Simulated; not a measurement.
A basis-limit estimate, worked out

An elementary step of CH₉F₃OSi₂, closed shell (CH₆F₂Si₂ ([CH3][Si]([F])([F])[SiH3]) + H₂O + HF → CH₄F₂OSi ([CH3][Si]([OH])([F])[F]) + SiH₄ + HF; bonds formed: Si1–O7, Si2–H8, H6–F9; bonds broken: Si1–Si2, H6–O7, H8–F9). “Start” is the structure reached by relaxing down from the saddle towards the reactants; PBE0-D4/def2-TZVP structures. The saddle:

| atom | x (Å) | y (Å) | z (Å) |
| --- | --- | --- | --- |
| Si1 | -0.5967 | 0.4900 | -0.3143 |
| Si2 | 1.4710 | -0.5851 | -1.4744 |
| F3 | -1.9500 | 0.3690 | -1.1634 |
| F4 | 0.0940 | 1.6528 | -1.2261 |
| C5 | -0.7925 | 1.3554 | 1.3072 |
| H6 | -0.1404 | -1.4241 | 0.9818 |
| O7 | -0.9550 | -1.2722 | 0.3075 |
| H8 | 1.0579 | -0.5221 | 0.2294 |
| F9 | 1.0887 | -1.1339 | 1.3638 |
| H10 | 2.5325 | 0.4138 | -1.7134 |
| H11 | 2.0221 | -1.9534 | -1.3142 |
| H12 | 0.4787 | -0.6121 | -2.5818 |
| H13 | -1.5865 | 0.9181 | 1.9157 |
| H14 | -1.0256 | 2.4055 | 1.1208 |
| H15 | 0.1340 | 1.3043 | 1.8816 |
| H16 | -1.8323 | -1.4061 | 0.6799 |

Computed with an electronic-structure code (basis: def2-TZVPP and def2-QZVPP); correlated methods freeze the cores.

Energies in eV:

| quantity | saddle | start |
| --- | --- | --- |
| Hartree–Fock, triple zeta (X = 3) | -27059.38709 | -27062.19437 |
| Hartree–Fock, quadruple zeta (X = 4) | -27060.41315 | -27063.22377 |
| MP2 correlation, X = 3 | -40.86386 | -39.76893 |
| MP2 correlation, X = 4 | -44.34272 | -43.23396 |
| CCSD(T) correlation, X = 3 | -43.42101 | -42.42118 |

**Question.** Work out the barrier at the basis limit: extrapolate Hartree–Fock as E(X) = E∞ + A exp(−7.88 √X) and the MP2 correlation as E(X) = E∞ + B X^−2.97 (the exponents that Neese and Valeev fitted for def2-TZVPP and QZVPP), then add CCSD(T) − MP2 in triple zeta.

**Answer.** Each step is linear, so take the differences first (saddle − start): Hartree–Fock 2.80728 (X = 3) and 2.81062 (X = 4); MP2 correlation -1.09493 and -1.10876; CCSD(T) correlation -0.99983.
Two points give E∞ = E(4) + w [E(4) − E(3)], with w = 1/(exp(7.88 (2 − √3)) − 1) = 0.1377 for Hartree–Fock and w = 1/((4/3)^2.97 − 1) = 0.7407 for the correlation.
Hartree–Fock: 2.81062 + 0.1377 × 0.00334 = 2.8111 eV.
MP2 correlation: -1.10876 + 0.7407 × (-0.01383) = -1.1190 eV.
CCSD(T) − MP2: -0.99983 − (-1.09493) = 0.0951 eV.
Sum: 2.8111 + (-1.1190) + 0.0951 = 1.7872 eV, or 41.21 kcal/mol. Plain CCSD(T) in triple zeta gives 1.8075 eV, so the larger basis shifts the result by -0.0203 eV.

The T1 diagnostic stays at or below 0.013.

Labels in which every atom is bracketed show which atoms are joined, not bond orders.

For scale, one of the runs: CCSD(T)/def2-TZVPP, 365 basis functions, launched by `dft run in.yaml --threads 4 --pin off --events-out ev --progress --plain --max-ram 46080MiB --backend cuda --devices 0, --max-vram 37GiB`. The run took 18 s on 4 CPU threads of an AMD EPYC 7R13 and a share of one NVIDIA H100 (shared host), with 0.9 GiB of host memory at its peak.
